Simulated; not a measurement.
Reactions of ClH$_{7}$OSi$_{3}$, SMILES `O[SiH2][SiH2][SiH2]Cl`.

Isolated molecules relaxed with PBE0-D4/def2-TZVP; ΔE leaves out vibrations. CBS: MP2 limit from def2 TZ/QZ plus the TZ coupled-cluster correction, frozen cores. This one scheme is used for every species. For Br outer-core shells are correlated without core-valence functions, which leaves a few kJ/mol of doubt a bond. Scalar relativity is left out up to krypton. Each species was taken in one conformer, which may not be the lowest.

Question: Order these by ΔE at CCSD(T)/CBS, lowest first. (Best estimate.)
A. `O[SiH2][SiH2][SiH2]Cl` → `O[SiH2][SiH3]` + `[SiH]Cl`
B. `O[SiH2][SiH2][SiH2]Cl` + HBr → `O[SiH2][SiH2]Br` + `[SiH3]Cl`
C. `O[SiH2][SiH2][SiH2]Cl` + `OCF` → `O[SiH2]OCF` + `[SiH3][SiH2]Cl`
D. `O[SiH2][SiH2][SiH2]Cl` + NH₃ → `N[SiH2][SiH2]Cl` + silanol
E. `O[SiH2][SiH2][SiH2]Cl` → `O[SiH]` + `[SiH3][SiH2]Cl`
F. `O[SiH2][SiH2][SiH2]Cl` + H–F → `O[SiH2][SiH2][SiH2]F` + HCl
G. `O[SiH2][SiH2][SiH2]Cl` + `F[SiH3]` → `O[SiH2][SiH2][SiH2]F` + `[SiH3]Cl`
H. `O[SiH2][SiH2][SiH2]Cl` + H₂ → `[SiH3][SiH2]Cl` + silanol

Answer: C (-1.11 eV), B (-0.94 eV), D (-0.40 eV), F (-0.30 eV), H (-0.20 eV), G (+0.04 eV), E (+1.89 eV), A (+2.08 eV).

Largest T1 diagnostic: 0.016, for `O[SiH]`.

Wall-clock times of runs on species here (2 to 12 atoms): PBE0-D4/def2-TZVP relaxation (18 runs), 0.15 s to 2.8 min each; PBE0-D4/def2-TZVP vibrational analysis (15 runs), 0.15 s to 3.3 min each. They ran on 2 to 4 threads of various AMD EPYC, Arm Neoverse and Intel Xeon processors (where recorded). Some hosts were shared with other jobs. The program was a development build.
